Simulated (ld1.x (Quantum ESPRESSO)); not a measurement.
# Pseudopotential generation for erbium (Er): PAW, Wu–Cohen, scalar-relativistic.

Input for ld1.x (Quantum ESPRESSO) 7.5:

```
&input
   title='Er', zed=68., rel=1, dft='WC', iswitch=3,
   config='[Xe] 4f12 5d0 6s2 6p0',
   nld=4, rlderiv=3.10, eminld=-6.0, emaxld=5.0, deld=0.02
 /
 &inputp
   pseudotype=3, lpaw=.true., tm=.true., lloc=-1, rcloc=1.55,
   nlcc=.true., new_core_ps=.true.,
   which_augfun='PSQ', rmatch_augfun_nc=.true.,
   file_pseudopw='Er.UPF', file_wfcaegen='ae.wfc', file_wfcncgen='nc.wfc', file_beta='beta', file_chi='chi', file_wfcusgen='us.wfc'
 /
8
5S  1  0   2.00   0.00  1.75  1.95  0.0
6S  2  0   2.00   0.00  1.75  1.95  0.0
5P  2  1   6.00   0.00  2.00  2.25  0.0
6P  3  1   0.00   0.00  2.00  2.25  0.0
5D  3  2   0.00   0.00  2.10  2.85  0.0
5D  3  2   0.00   1.15  2.10  2.85  0.0
4F  4  3  12.00   0.00  0.45  0.65  0.0
4F  4  3   0.00   0.10  0.45  0.65  0.0
 &test
   configts(1)='4f12 5s2 5p6 5d0 6s2 6p0'
 /
```

Command:

```bash
ld1.x < Er.in > Er.out
```

Output (shortened: banner, matrices, multipoles, cross overlaps and the repeated all-electron block are left out):

```
[... start of the log left out ...]
     s(4F/4F) =  1.000000  <r> =   0.8327  <r2> =    0.9771  r(max) =   0.5120
     s(5D/5D) =  1.000000  <r> =   3.6135  <r2> =   17.1763  r(max) =   2.1022
     s(6S/6S) =  1.000000  <r> =   3.9895  <r2> =   18.1560  r(max) =   3.3804
     s(6P/6P) =  1.000000  <r> =   5.8385  <r2> =   39.6882  r(max) =   4.6786

     ------------------------ End of All-electron run ------------------------

     --------------------- Generating PAW atomic setup --------------------

      Generating local potential from pseudized AE potential:
      Matching radius rcloc =   1.5500

      Local pseudo, rcloc= 1.538 Estimated cut-off energy=    10.57 Ry

      Computing core charge for nlcc:

       r > 0.67 : true rho core
      Core charge pseudized with two Bessel functions
      Integrated core pseudo-charge :  27.23
      Wfc-us  5S rcutus= 1.926  Estimated cut-off energy=    14.64 Ry
      Wfc-us  6S rcutus= 1.926  Estimated cut-off energy=    29.10 Ry
      Wfc-us  5P rcutus= 2.238  Estimated cut-off energy=    16.82 Ry
      Wfc-us  6P rcutus= 2.238  Estimated cut-off energy=    30.40 Ry
      Wfc-us  5D rcutus= 2.873  Estimated cut-off energy=    13.62 Ry
      Wfc-us  5D rcutus= 2.873  Estimated cut-off energy=    23.69 Ry
      Wfc-us  4F rcutus= 0.657  Estimated cut-off energy=   357.21 Ry
      Wfc-us  4F rcutus= 0.657  Estimated cut-off energy=   358.21 Ry

     Required augmentation: PSQ   radius:    2.850000

 %%%%%%%%%%%%%%%%%%%%%%%%%%%%%%%%%%%%%%%%%%%%%%%%%%%%%%%%%%%%%%%%%%%%%%%%%%%%%%
     Error in routine find_q (1):
     too many iterations
 %%%%%%%%%%%%%%%%%%%%%%%%%%%%%%%%%%%%%%%%%%%%%%%%%%%%%%%%%%%%%%%%%%%%%%%%%%%%%%

     stopping ...
```

The run stopped because no Bessel wave vectors were found for the pseudised augmentation function at its matching radius.

The run took about 0.85 s on one core of a shared server CPU.
